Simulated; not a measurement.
`CN([SiH3])[SiH2]O` + `N=C(N)O` → `N=C(N)O[SiH3]` + `CN[SiH2]O`  (ligand exchange at the Si–N bond)

Isolated molecules relaxed with PBE0-D4/def2-TZVP; ΔE leaves out vibrations. CCSD(T)/CBS adds triple-zeta CCSD(T) − MP2 to the extrapolated MP2 energy (def2 sets, frozen cores). DFT in def2-TZVPP. B3LYP here is the variant with VWN-RPA as its local correlation; programs differ in this. One conformer a species, not always the lowest.

**Question.** Is it downhill or uphill in electronic energy at CCSD(T)/CBS, and by how much? (Estimate.)

**Answer.** Computed: Downhill: ΔE = -28.3 kJ/mol.

**Question.** What do these levels give: B3LYP-D4, ωB97X-V, CCSD(T)/def2-TZVPP, HF/CBS(def2), MP2/CBS(def2), CCSD/CBS(def2)? (Estimate.)

**Answer.** Computed: B3LYP-D4 -30.4, ωB97X-V -29.0, CCSD(T)/def2-TZVPP -27.5, HF/CBS(def2) -40.3, MP2/CBS(def2) -27.0, CCSD/CBS(def2) -29.9 kJ/mol.

Largest T1 diagnostic among the species: 0.013.

The D4 term adds +5.2 kJ/mol with B3LYP and +2.8 kJ/mol with PBE0; it sums over pairs of atoms, weighted by their polarisabilities, and B3LYP, whose exchange is more repulsive, gets the larger term. In def2-TZVPP, CCSD(T) changes the Hartree–Fock value by +12.0 kJ/mol (the triples alone add +1.6 kJ/mol) and MP2 changes it by +13.3 kJ/mol.

Wall-clock times of runs on species here (8 to 14 atoms): PBE0-D4/def2-TZVPP single point (4 runs), 1.8 to 10 s each on 2 to 4 threads, plus one NVIDIA H100 GPU for one of the runs; PBE0-D4/def2-TZVP vibrational analysis (3 runs), 64 s to 2.4 min each on 2 to 4 threads. They ran on various AMD EPYC, Arm Neoverse and Intel Xeon processors. The hosts and some GPUs were shared with other jobs. The program was a development build.
